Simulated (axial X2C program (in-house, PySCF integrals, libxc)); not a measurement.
## FCmF: the levels of the configuration f7 s1

Calculated with an in-house all-electron X2C program for linear molecules (integrals from PySCF): two-component X2C with atomic mean-field Coulomb and Gaunt terms, basis F dyall-av3z, Cm dyall-v3z (cores contracted in-house). Orbitals come from Hartree–Fock averaged over the configuration Cm f7 s1; CI then distributes these electrons over the f, s shells of Cm.

F–Cm–F held linear, both bonds 2.123 Å (near the minimum of the configuration average).

Lowest levels of this model:

| Ω | energy (cm⁻¹) | g∥ | configuration |
| --- | --- | --- | --- |
| 4 | 0 | 15.73 | 100% f7 s1 |
| 3 | 55 | 11.80 | 100% f7 s1 |
| 2 | 100 | 7.87 | 100% f7 s1 |
| 1 | 130 | 3.94 | 100% f7 s1 |
| 0 | 140 | 0.00 | 100% f7 s1 |
| 3 | 5217 | 11.70 | 100% f7 s1 |
| 2 | 5330 | 7.80 | 100% f7 s1 |
| 1 | 5420 | 3.90 | 100% f7 s1 |
| 0 | 5455 | 0.00 | 100% f7 s1 |

g∥ is the magnitude of 2⟨Lz + ge Sz⟩ for the +Ω component.

Task: From Ω and g∥ of the lowest level, whose 2⟨Lz + ge Sz⟩ is positive, find ⟨Sz⟩ and ⟨Lz⟩ (ge = 2.0023).

Result: Ω = ⟨Lz⟩ + ⟨Sz⟩ = 4 and ⟨Lz⟩ + ge⟨Sz⟩ = 7.865, so ⟨Sz⟩ = 3.86 and ⟨Lz⟩ = 0.14.

Occupations of the active spinors in the lowest level by ω, shell by shell in order of energy: -7/2: 0.00; -5/2: 0.95 0.05; -3/2: 0.90 0.10; -1/2: 0.83 0.17 0.00; 1/2: 0.47 0.53 1.00; 3/2: 0.36 0.64; 5/2: 0.22 0.78; 7/2: 1.00. The leading determinant has weight 0.19 among 800.

This point took 12 s on 1 thread of Intel(R) Xeon(R) Platinum 8259CL CPU @ 2.50GHz (Skylake/Cascade Lake), on a shared host.

There is no dynamic correlation: spin–orbit spacings and, for f shells, spacings inside one term are the most reliable numbers, splittings between terms come out too wide, and energies between configurations are not reliable, so the lowest level need not be the ground state of the molecule. At most 4 roots were kept for each Ω > 0 (twice that for Ω = 0) within 2.2 eV of the lowest, so higher up levels can be missing between those listed; levels with Ω > 0 are doubly degenerate and listed once, Ω = 0 levels singly. The molecule was held linear; bending was not examined.
